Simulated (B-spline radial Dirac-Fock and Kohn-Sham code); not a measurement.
**Form factor and incoherent scattering function of Po⁵⁰⁺**

System: Po⁵⁰⁺, 1s2 2s2 2p6 3s2 3p6 3d10 4s2 4p4.

The run's input, task.json:

```json
{"items": [{
  "Z": 84,
  "q": 50,
  "cfg": [[1, 0, 2], [2, 0, 2], [2, 1, 6], [3, 0, 2], [3, 1, 6], [3, 2, 10], [4, 0, 2], [4, 1, 4]],
  "A": 209,
  "rrms": 5.5628,
  "do": ["scatter"],
  "s": [0.0, 0.05, 0.1, 0.15, 0.2, 0.25, 0.3, 0.35, 0.4, 0.45, 0.5, 0.6, 0.7, 0.8, 0.9, 1.0, 1.1, 1.2, 1.4, 1.6, 1.8, 2.0, 2.5, 3.0, 3.5, 4.0, 5.0, 6.0],
  "pz": [0, 0.1, 0.14, 0.2, 0.27, 0.38, 0.54, 0.75, 1.1, 1.5, 2.1, 2.9, 4.0, 5.6, 7.9, 11.0, 15.0, 22.0, 30.0, 42.0, 59.0],
  "hv_scatter": [2000, 8047.8, 17479.3, 20000, 30000, 50000, 200000, 1000000]
}]}
```

Run with: `python xray_run.py task.json out`

The computed values come from a radial B-spline solver: configuration-average Dirac-Fock orbitals. f₀ is the Fourier transform of the spherical electron density, S the Waller-Hartree incoherent function, and s = sin θ/λ.

```
s (Å⁻¹)      f₀       S
      0  34.000   0.000
   0.05  33.975   0.025
    0.1  33.902   0.101
   0.15  33.780   0.225
    0.2  33.610   0.397
   0.25  33.395   0.613
    0.3  33.135   0.871
   0.35  32.833   1.168
    0.4  32.491   1.498
   0.45  32.112   1.859
    0.5  31.698   2.246
    0.6  30.779   3.082
    0.7  29.760   3.973
    0.8  28.667   4.891
    0.9  27.526   5.815
      1  26.361   6.726
    1.1  25.193   7.614
    1.2  24.040   8.473
    1.4  21.836  10.089
    1.6  19.823  11.568
    1.8  18.025  12.919
      2  16.433  14.153
    2.5  13.163  16.829
      3  10.601  19.092
    3.5   8.593  21.063
      4   7.116  22.775
      5   5.434  25.491
      6   4.616  27.436
```

f₀ starts at the number of electrons, 34, and has fallen to half at s ≈ 1.93 Å⁻¹. The sum of ⟨r²⟩ over the electrons is 1.337 bohr².
